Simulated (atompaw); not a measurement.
# Cutoff test, zinc (Zn), PAW (atompaw)

```json
{
  "Element": "zinc",
  "Generator": "atompaw 4.2.0.5",
  "Type": "PAW",
  "Functional": "PBE",
  "Relativity": "scalar-relativistic",
  "Frozen core": "[Ar]",
  "Valence charge": "12",
  "Reference configuration": "3d10 4s2 4p0",
  "Partial waves": "4s (bound); 4s channel at 1 Ry; 4p (bound, empty); 4p channel at 3.35 Ry; 3d (bound); 3d channel at 0.75 Ry",
  "Local potential": "bessel scheme, radius 3.00 bohr",
  "Core correction": "smooth core density matched at 3.00 bohr",
  "Augmentation charge": "besselshape compensation charge, radius 2.30 bohr; PAW radius 3.00 bohr; waves and projectors: bloechl"
}
```

The pseudo-atom Hamiltonian at the reference potential is diagonalised in spherical Bessel functions j_l(qr) that vanish at 20 bohr, with q² up to the cutoff. All-electron valence levels (Ry): 4s -0.4394, 4p -0.0820, 3d -0.7453.

How do the lowest levels (Ry) of each channel move with the cutoff, and are there ghosts?

| cutoff (Ry) | s #1 | p #1 | d #1 | f #1 | f #2 | Σ f·Δε (mRy) |
| --- | --- | --- | --- | --- | --- | --- |
| 8 | -0.4394 | -0.0819 | -0.7027 | 0.1142 | 0.2426 | 426.5 |
| 10 | -0.4394 | -0.0820 | -0.7227 | 0.1142 | 0.2426 | 226.6 |
| 15 | -0.4394 | -0.0820 | -0.7391 | 0.1142 | 0.2426 | 62.4 |
| 18 | -0.4394 | -0.0820 | -0.7433 | 0.1142 | 0.2426 | 19.6 |
| 21 | -0.4394 | -0.0820 | -0.7445 | 0.1142 | 0.2426 | 7.9 |
| 25 | -0.4394 | -0.0820 | -0.7450 | 0.1142 | 0.2426 | 2.9 |
| 35 | -0.4394 | -0.0820 | -0.7453 | 0.1142 | 0.2426 | 0.1 |
| 40 | -0.4394 | -0.0820 | -0.7453 | 0.1142 | 0.2426 | 0.0 |
| 400 | -0.4394 | -0.0820 | -0.7453 | 0.1142 | 0.2426 | 0.0 |

Result: no extra level below or beside the all-electron valence levels (s, p, d, f tested); 10 mRy is reached at 21 Ry and 1 mRy at 30 Ry.

Run time: the atompaw run behind this took 6.1 s on one thread (processor not recorded).
